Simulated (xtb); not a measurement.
xtb input:

```bash
xtb mol.xyz --gfn 1 --opt tight --chrg 1 --uhf 0
```
mol.xyz:
```
2

Te    -0.00000000    -0.00000000    -0.55241785
Cl     0.00000000     0.00000000     1.68974872
```

Q: What final total energy does it print?

A: -7.46769 Eh (GFN1-xTB). This is TeCl⁺ run spin-restricted (`--uhf 0`), with an occupation of 1 in each of the two degenerate π* orbitals and a zero HOMO–LUMO gap. The ion is valence-isoelectronic with O₂, so its ground state is expected to be a triplet.
